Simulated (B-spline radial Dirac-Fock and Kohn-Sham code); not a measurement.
# Subshell photoionisation cross sections of Pa³⁺ against photon energy

System: Pa³⁺, configuration [Rn] 5f2.

Input file task.json (cfg lists n, l and occupation; rrms is the nuclear radius in fm):

```json
{"items": [{
  "Z": 91,
  "q": 3,
  "cfg": [[1, 0, 2], [2, 0, 2], [2, 1, 6], [3, 0, 2], [3, 1, 6], [3, 2, 10], [4, 0, 2], [4, 1, 6], [4, 2, 10], [4, 3, 14], [5, 0, 2], [5, 1, 6], [5, 2, 10], [5, 3, 2], [6, 0, 2], [6, 1, 6]],
  "A": 231,
  "rrms": 5.6995,
  "do": ["binding", "quiet", "photo"],
  "hv": [56.1, 57.6, 59.6, 65.6, 95.9, 112.0, 125.0, 255.0, 450.0, 581.0, 880.0, 1340.0, 3230.0, 5060.0, 11400.0, 14200.0, 17600.0, 23500.0, 28900.0, 30300.0, 58700.0, 90000.0, 108000.0, 130000.0]
}]}
```

Command: `python xray_run.py task.json out`

Method: independent-particle photoionisation in a Dirac-Hartree-Slater potential with a Latter tail, all multipoles, thresholds from Dirac-Fock ΔSCF. Computed with a B-spline atomic structure program. Values are in kb; a dash marks an energy below the computed threshold.

| hν (eV) | 2p1/2 | 3d3/2 | 4s | 4d5/2 | 6p3/2 |
| --- | --- | --- | --- | --- | --- |
| 59.6 | – | – | – | – | 901 |
| 65.6 | – | – | – | – | 690 |
| 95.9 | – | – | – | – | 270 |
| 112 | – | – | – | – | 195 |
| 125 | – | – | – | – | 159 |
| 255 | – | – | – | – | 58.0 |
| 450 | – | – | – | – | 28.5 |
| 581 | – | – | – | – | 20.4 |
| 880 | – | – | – | 372 | 11.5 |
| 1340 | – | – | – | 266 | 6.08 |
| 3230 | – | – | 10.4 | 55.8 | 1.38 |
| 5060 | – | 78.3 | 5.17 | 18.9 | 0.590 |
| 11400 | – | 6.75 | 1.24 | 1.88 | 0.104 |
| 14200 | – | 3.29 | 0.821 | 0.942 | 0.0623 |
| 17600 | – | 1.60 | 0.542 | 0.467 | 0.0370 |
| 23500 | 7.13 | 0.591 | 0.304 | 0.175 | 0.0178 |
| 28900 | 4.22 | 0.284 | 0.199 | 0.0847 | 0.0103 |
| 30300 | 3.73 | 0.240 | 0.180 | 0.0716 | 0.00907 |
| 58700 | 0.622 | 0.0214 | 0.0426 | 0.00630 | 0.00142 |
| 90000 | 0.185 | 0.00434 | 0.0159 | 0.00125 | 0.000400 |
| 108000 | 0.110 | 0.00220 | 0.0103 | 0.000623 | 0.000230 |
| 130000 | 0.0647 | 0.00111 | 0.00663 | 0.000309 | 0.000131 |

At 130000 eV the multipoles beyond E1 give 36.0 % of 2p1/2, 60.1 % of 3d3/2, 16.9 % of 4s, 62.1 % of 4d5/2, 39.2 % of 6p3/2.

Run: 16 s of CPU time on 1 thread of Intel(R) Xeon(R) Platinum 8488C (shared host), peak memory 0.52 GiB.
